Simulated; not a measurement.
Calculated with an electronic-structure code (gas phase, PBE0-D4/def2-TZVP geometries, no zero-point term in ΔE). CCSD(T)/CBS adds triple-zeta CCSD(T) − MP2 to the extrapolated MP2 energy (def2 sets, frozen cores). This one scheme is used for every species, atoms too. For atomizations the MP2-based limit and the directly extrapolated one differ by several kJ/mol either way, and by 10 to 25 for some Ge, Se and Sn compounds, so smaller differences from it don't rank the levels. Functionals use def2-TZVPP. B3LYP here is the variant with VWN-RPA as its local correlation; programs differ in this. HSE06 is defined as in plane-wave codes. No spin–orbit coupling; open shells (•) take unrestricted orbitals. Spin–orbit coupling would lower the free atoms: a little for C, S, Si. Each species was taken in one conformer, which may not be the lowest.

`[SiH3]N=C=CS` → 2 C• + 5 H• + N• + S• + Si•  (atomization)

```tsv
level	ΔE (kJ/mol)	difference from CCSD(T)/CBS
LDA (SPW92)	4220.7	586.9
B97M-V	3676.3	42.5
r2SCANh-D4	3630.9	-2.9
HSE06-D4	3669.7	35.9
CAM-B3LYP-D4	3665.0	31.2
B2PLYP	3614.6	-19.2
PBE-QIDH	3615.9	-17.9
revPBE	3597.1	-36.7
BLYP	3632.0	-1.8
B3LYP	3630.6	-3.2
LC-ωPBE	3618.7	-15.1
CCSD/def2-SVP	3336.8	-297.0
CCSD(T)/def2-TZVPP	3522.2	-111.6
SCS-MP2/def2-QZVPP	3662.0	28.2
MP2/CBS(def2)	3704.7	70.9
CCSD/CBS(def2)	3561.6	-72.2
CCSD(T)/CBS	3633.8	0
```

Largest T1 diagnostic among the species: 0.014.

In def2-TZVPP, CCSD(T) changes the Hartree–Fock value by +982.9 kJ/mol (the triples alone add +72.2 kJ/mol) and MP2 changes it by +1053.8 kJ/mol; breaking electron pairs costs correlation energy, which Hartree–Fock lacks. The D4 term adds +35.4 kJ/mol with B3LYP and +18.7 kJ/mol with PBE0; it sums over pairs of atoms, weighted by their polarisabilities, and B3LYP, whose exchange is more repulsive, gets the larger term. From r2SCAN to r2SCAN0 (25 % exact exchange), in def2-TZVPP and without D4, ΔE moves by −76.3 kJ/mol: exact exchange takes away binding that semilocal exchange gives to molecules.

Wall-clock times of runs on species here (10 atoms): LC-wPBE/def2-TZVPP single point, 2.6 s; CAM-B3LYP-D4/def2-TZVPP single point, 3.3 s; B3LYP-D4/def2-TZVPP single point, 4.7 s; B97M-V/def2-TZVPP single point, 8 s; PBE0-D4/def2-TZVP relaxation, 33 s; PBE0-D4/def2-TZVP vibrational analysis, 2.2 min. They ran on 4 threads of Arm Neoverse V1. The hosts were shared, and the program was a development build.
